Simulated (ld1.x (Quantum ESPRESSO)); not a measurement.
The numbers below are computed, except where a source is named.
**Pseudopotentials across the periodic table**

Generated with ld1.x 7.5 (TM, RRKJ, ultrasoft, PAW), atompaw 4.2 or ONCVPSP 4.0.1. The cutoff is in Ry: for ld1.x and atompaw files where the sum of valence levels is converged to 10 mRy in a Bessel basis, for ONCV files where the hardest occupied wave has 1 mHa per electron of residual kinetic energy. The error is the largest all-electron minus pseudo excitation energy over each file’s own test configurations (ionisations up to +4, promotions, holes and added fractions of an electron), all of which were solved. The labels leave out finer settings (local radius, basis sizes, second energies), which also bear on the numbers. Spin-polarised tests are not counted. The rows are a selection from randomly drawn settings: files with unsolved tests, undetermined cutoffs or missed reference levels are left out.

A true bound ghost makes a file unfit for plane-wave use even where its test errors are small: the radial tests pick states by their node count and pass the ghost by.

| element | potential | cutoff (Ry) | largest error (meV) | bound ghosts |
| --- | --- | --- | --- | --- |
| Li | TM, LDA (PZ), scalar-relativistic, rc 3.30/4.20 (sp), local s, core correction yes, reference 2s1 2p0 | 6 | +4.6 | none |
| N | RRKJ, LDA (PZ), scalar-relativistic, rc 0.85/1.15/1.25 (spd), local d, core correction yes, reference 2s2 2p2.5 | 90 | +149 | none |
| Mo | TM, PBE, fully relativistic, rc 2.60/3.20/2.35 (spd), local p, core correction yes, reference 4d5 5s0 5p0 | 35 | -846 | none |
| Sn | TM, PBE, scalar-relativistic, rc 2.10/1.95/1.20 (spd), local s, core correction no, reference 4d10 5s2 5p0 | 100 | -394 | none |
| Hf | TM, LDA (PZ), scalar-relativistic, rc 2.25/2.85/2.80 (spd), local p, core correction yes, reference 5d3 6s1 6p0 | 21 | -590 | s |
| Pb | ultrasoft, LDA (PZ), scalar-relativistic, rc 2.00/2.10/2.05 (spd), local smoothed, core correction no, reference 5d10 6s2 6p1.5 | 30 | +33 | p |
| Po | TM, LDA (PZ), scalar-relativistic, rc 1.85/2.20/2.25 (spd), local p, core correction no, reference 6s2 6p1 | 30 | +286 | none |

Question: Fill in the row for Pt: ultrasoft, LDA (PZ), scalar-relativistic, rc 2.60/2.70/1.85 (spd), local smoothed, core correction yes, reference 5d9 6s1 6p0.

Answer: cutoff 35 Ry, largest error -157 meV, bound ghosts: none.

Time and hardware: 8 timed runs behind this needed 0.72 to 3 s of wall time each (median 1.5 s), on one thread (processor not recorded).
